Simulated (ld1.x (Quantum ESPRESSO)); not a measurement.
**Pr: PAW pseudisation with PBEsol, scalar-relativistic reference atom.**

praseodymium, PAW, made with ld1.x (Quantum ESPRESSO) 7.5 (PBEsol, scalar-relativistic). Core [Kr], reference 4d10 4f3 5s2 5p6 5d0 6s1 6p0 (charge +1). Waves: 5s (bound): rcut 1.95, rcutus 2.55 bohr; 6s (bound): rcut 1.95, rcutus 2.55 bohr; 5p (bound): rcut 2.45, rcutus 3.35 bohr; 6p (bound, empty): rcut 2.45, rcutus 3.35 bohr; 4d (bound): rcut 1.00, rcutus 1.10 bohr; 5d (bound, empty): rcut 1.00, rcutus 1.10 bohr; 4f (bound): rcut 1.15, rcutus 1.35 bohr; 4f channel at 0.35 Ry: rcut 1.15, rcutus 1.35 bohr. Local part: all-electron potential smoothed inside 0.95 bohr (lloc = -2). Core correction: Bessel-smoothed model core inside 1.15 bohr. Augmentation charge: BESSEL, radius 0.70 bohr.

All-electron outer shells of the reference configuration (PBEsol, scalar-relativistic, ld1.x):

```tsv
shell	level (eV)	outermost node (bohr)	outermost maximum (bohr)
4s	-293.89	0.32	0.58
4p	-220.75	0.32	0.60
4d	-116.19	0.30	0.64
5s	-44.93	0.74	1.35
5p	-27.34	0.79	1.53
6s	-8.08	1.80	3.61
5d	-7.36	0.91	2.19
4f	-7.08	–	0.69
6p	-5.17	2.14	4.53
```

Question: Does this generation succeed?

Answer: No. ld1.x (Quantum ESPRESSO) 7.5 stopped with "compute_chi: n is too large": near the origin the numerical χ = (ε − T − V_loc)φ did not join its small-r series within 0.05 bohr.

Run time: the run behind this lasted 0.2 s of wall time on one thread (processor not recorded).
